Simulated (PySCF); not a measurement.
SMILES O=S1(=[OH+])CCCC1 (charge +1) (GFN2-xTB optimised geometry):

```
16

O     -1.204    -0.698     1.043
S     -0.552     0.001     0.000
O     -0.949     1.528     0.000
C      1.260     0.001     0.000
C      1.566    -0.746    -1.287
C      0.503    -0.352    -2.320
C     -0.856    -0.581    -1.687
H     -1.623     1.823     0.627
H      1.623    -0.484     0.900
H      1.577     1.040    -0.032
H      1.534    -1.823    -1.114
H      2.562    -0.494    -1.652
H      0.617     0.699    -2.590
H      0.617    -0.947    -3.226
H     -1.662    -0.007    -2.131
H     -1.128    -1.632    -1.624
```

Method: PySCF with PBE0/def2-TZVP.

### Question
What are the frontier orbital energies?

### Answer
HOMO-2 -14.86 eV, HOMO-1 -14.65 eV, HOMO -14.00 eV, LUMO -5.43 eV, LUMO+1 -4.38 eV.

On the same geometry PBE/def2-TZVP run with PySCF gives HOMO-2 -13.32 eV, HOMO-1 -13.17 eV, HOMO -12.59 eV, LUMO -6.49 eV, LUMO+1 -5.43 eV.

Meta-Löwdin charges at PBE0/def2-TZVP: O1 -0.71, S2 1.77, O3 -0.65, C4 -0.37, C5 -0.21, C6 -0.21, C7 -0.36, H8 0.41, H9 0.19, H10 0.18, H11 0.14, H12 0.16, H13 0.14, H14 0.16, H15 0.18, H16 0.18.
